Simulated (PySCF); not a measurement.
Identify the unknown among the candidates.

All candidates are C6H9N.

* Rotational structure: rotational constants A, B, C: 6.347, 2.054, 1.583 GHz [GFN2-xTB]
* 1H NMR: chemical shifts (computed TMS as zero) by class: 7.04 (1 H), 5.89 (2 H), 2.30 (6 H) ppm [GIAO PBE0/pcSseg-1]
* Dipole: 2.08 D [PBE0/pcSseg-1]
* NMR, other nuclei: isotropic shieldings of nuclei other than C and H, by class: 91 (1 N) ppm [GIAO PBE0/pcSseg-1]
* 13C NMR: chemical shifts (computed TMS as zero) by class: 128.2 (2 C), 111.5 (2 C), 15.2 (2 C) ppm [GIAO PBE0/pcSseg-1]

Gas-phase values; electronic properties from PySCF, density fitting. Levels stand in brackets. Geometry: GFN2-xTB; no solvent, vibrations or thermal averaging. NMR classes are plain means over equivalent atoms (diastereotopic ones count apart unless rotation or inversion swaps them), as if these changed places fast.

**Question.** Which candidate is it?
A. `C/N=C/C1=CCC1`
B. `CC(C)=C(C)C#N`
C. `Cc1ccc(C)[nH]1`
D. `C=CC(=C)/C=N\C`
E. `C=CC(C)(C)C#N`

**Answer.** C. It is `Cc1ccc(C)[nH]1`. Numbering: `[CH3:1][c:2]1[cH:3][cH:4][c:5]([CH3:6])[nH:7]1`. Its formula, C6H9N, gives 3 degrees of unsaturation: 1 ring and 2 π bonds in the structure found (Kekulé form). 6 carbons fall into 3 classes; from least to most shielded: substituted aromatic carbon [C2/C5] (128.2 ppm, 2 C), aromatic CH carbon [C3/C4] (111.5 ppm, 2 C), benzylic-type carbon [C1/C6] (15.2 ppm, 2 C). Hydrogen classes from least to most shielded: 1 H on a pyrrole-type nitrogen, N7 (7.04 ppm), 2 H on 2 aromatic CH carbons, C3/C4 (5.89 ppm), 6 H on 2 benzylic-type carbons, C1/C6 (2.30 ppm). The other shieldings belong to: 91 ppm, pyrrole-type nitrogen [N7]. The optimised geometry has point group C2v and is an asymmetric top.

The others, at the same levels:
- `C/N=C/C1=CCC1` fails: it has 6 carbon classes against 3; its computed 13C shifts are 159.1 (1 C), 156.5 (1 C), 147.7 (1 C), 52.0 (1 C), 30.4 (1 C), 29.4 (1 C) ppm, 1H shifts are 8.03 (1 H), 6.54 (1 H), 3.79 (3 H), 2.76 (2 H), 2.52 (2 H) ppm and rotational constant A is 9.916 GHz (against 6.347 GHz).
- `CC(C)=C(C)C#N` fails: it has 6 carbon classes against 3; its computed 13C shifts are 163.9 (1 C), 124.7 (1 C), 109.8 (1 C), 28.7 (1 C), 22.0 (1 C), 19.4 (1 C) ppm, 1H shifts are 2.29 (3 H), 1.88 (3 H), 1.84 (3 H) ppm and rotational constant A is 3.829 GHz (against 6.347 GHz).
- `C=CC(C)(C)C#N` fails: it has 5 carbon classes against 3; its computed 13C shifts are 149.0 (1 C), 127.9 (1 C), 123.6 (1 C), 35.6 (1 C), 30.9 (2 C) ppm, 1H shifts are 6.13 (1 H), 5.89 (1 H), 5.60 (1 H), 1.43 (6 H) ppm and rotational constant A is 2.859 GHz (against 6.347 GHz).
- `C=CC(=C)/C=N\C` fails: it has 6 carbon classes against 3; its computed 13C shifts are 166.0 (1 C), 148.0 (1 C), 144.6 (1 C), 125.7 (1 C), 125.3 (1 C), 43.7 (1 C) ppm, 1H shifts are 8.36 (1 H), 6.66 (1 H), 5.61 (1 H), 5.59 (1 H), 5.57 (1 H), 5.14 (1 H), 3.70 (3 H) ppm and rotational constant A is 4.107 GHz (against 6.347 GHz).

Each candidate is one conformer, not necessarily the lowest. The conformers computed, where there is a choice (atom-mapped SMILES and torsion angles):
- `[CH3:1]/[N:2]=[CH:3]/[C:4]1=[CH:5][CH2:6][CH2:7]1`: N2–C3–C4–C5 179°
- `[CH2:1]=[CH:2][C:3]([CH3:4])([CH3:5])[C:6]#[N:7]`: C1–C2–C3–C4 103°
- `[CH2:1]=[CH:2][C:3](=[CH2:4])/[CH:5]=[N:6]\[CH3:7]`: C1–C2–C3–C4 -171°, C2–C3–C5–N6 -119°

Run times: 8 timed runs behind this (inputs of 16 atoms) took 18 to 60 s of wall time each (median 31 s), on one thread of Intel Xeon at 2.7 GHz (where recorded). Some hosts were shared, so the times are rough.
